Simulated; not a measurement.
Consider the cleavage of the B–Al bond: `C[Se][AlH][BH]S` + `BS` → `BSBS` + `C[Se][AlH2]`.

Computed with an electronic-structure code on PBE0-D4/def2-TZVP structures; ΔE is electronic, products minus reactants. CCSD(T)/CBS adds triple-zeta CCSD(T) − MP2 to the extrapolated MP2 energy (def2 sets, frozen cores). This one scheme is used for every species. DFT in def2-TZVPP. For Se outer-core shells are correlated without core-valence functions, which leaves a few kJ/mol of doubt a bond. Scalar relativity is left out up to krypton. Each species was taken in one conformer, which may not be the lowest.

`C[Se][AlH][BH]S`:

Cartesian coordinates in Å:
```
C -0.058 -0.591 -1.884
Se -1.508 0.633 -1.383
Al -0.845 1.338 0.715
B 0.873 0.494 1.612
S 1.041 -1.217 2.018
H -0.510 -1.518 -2.231
H 0.514 -0.136 -2.690
H 0.593 -0.794 -1.037
H -1.821 2.403 1.371
H 1.856 1.104 1.923
H -0.134 -1.715 1.586
```

`BS`:

Cartesian coordinates in Å:
```
B -0.178 0.437 -0.337
S 0.099 -0.359 1.213
H -0.666 1.522 -0.283
H 0.109 -0.089 -1.365
H 0.636 -1.510 0.772
```

`BSBS`:

Z-matrix (Å, degrees):
```
B
S 1 1.784
H 1 1.191 2 120.7
H 1 1.192 2 116.5 3 -180.0
B 2 1.815 1 102.6 3 0.0
S 5 1.780 2 117.5 1 -180.0
H 5 1.189 2 120.8 1 0.0
H 6 1.343 5 96.8 2 -180.0
```

`C[Se][AlH2]`:

Cartesian coordinates in Å:
```
C -0.243 -0.997 -1.019
Se -0.179 0.966 -0.997
Al 0.295 1.295 1.229
H 0.506 -1.353 -1.722
H -1.235 -1.301 -1.345
H -0.040 -1.396 -0.027
H 0.448 0.006 2.138
H 0.446 2.782 1.743
```

Is it downhill or uphill in electronic energy at CCSD(T)/CBS, and by how much? (An estimate is asked.)

The program gave: Downhill: ΔE = -0.70 eV.

What do these levels give: r2SCAN-D4, ωB97X-V, CCSD/def2-TZVPP, CCSD(T)/def2-TZVPP, MP2/def2-QZVPP, CCSD/CBS(def2)? (Best estimate.)

Computed: r2SCAN-D4 -0.70, ωB97X-V -0.71, CCSD/def2-TZVPP -0.69, CCSD(T)/def2-TZVPP -0.69, MP2/def2-QZVPP -0.81, CCSD/CBS(def2) -0.71 eV.

Largest T1 diagnostic among the species: 0.015.

From PBE to PBE0 (25 % exact exchange), in def2-TZVPP and without D4, ΔE moves by −0.04 eV.

Wall times of runs on species here (5 to 11 atoms): PBE0-D4/def2-TZVPP single point (4 runs), 0.55 to 4.9 s each on 2 to 4 threads; wB97X-V/def2-TZVPP single point (4 runs), 1.6 to 10 s each on 2 to 4 threads; CCSD(T)/def2-TZVPP single point (4 runs), 1.5 s to 3.7 min each on 2 to 4 threads, plus one NVIDIA H100 GPU for one of the runs; PBE0-D4/def2-TZVP vibrational analysis (3 runs), 8 to 98 s each on 2 threads. They ran on various AMD EPYC and Intel Xeon processors (where recorded). Some hosts and some GPUs were shared, so the times are rough. The program was a development build.
